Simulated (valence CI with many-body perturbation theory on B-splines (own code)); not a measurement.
## Which ion has this spectrum?

A relativistic CI+MBPT calculation for an atom or ion with 7 electrons gives these levels (eV):

| J | Parity | E | g |
| --- | --- | --- | --- |
| 3/2 | odd | 0 | 1.25 |
| 3/2 | odd | 11133 | 1.39 |
| 5/2 | odd | 11144 | 1.10 |
| 1/2 | odd | 11259 | 0.52 |
| 5/2 | even | 11750 | 1.37 |
| 1/2 | even | 11953 | 1.88 |
| 3/2 | even | 11956 | 1.12 |
| 1/2 | even | 18999 | 1.95 |
| 1/2 | odd | 19188 | 0.61 |
| 3/2 | odd | 22470 | 1.24 |
| 3/2 | odd | 22480 | 1.30 |
| 3/2 | even | 22624 | 0.76 |
| 3/2 | even | 22971 | 1.55 |
| 5/2 | even | 23005 | 1.22 |

The energies are calculated, and their last digits are not significant.

Task: Which is it?
A. Rg104+
B. Ds103+
C. Mc108+
D. Cn105+

Result: D. Cn105+, ground level (2s^2 2p1/2^2 2p3/2) J=3/2.

The run behind this took 44 s of wall time on one thread of AMD EPYC 9R45 (Zen 5). The host was shared with other jobs.
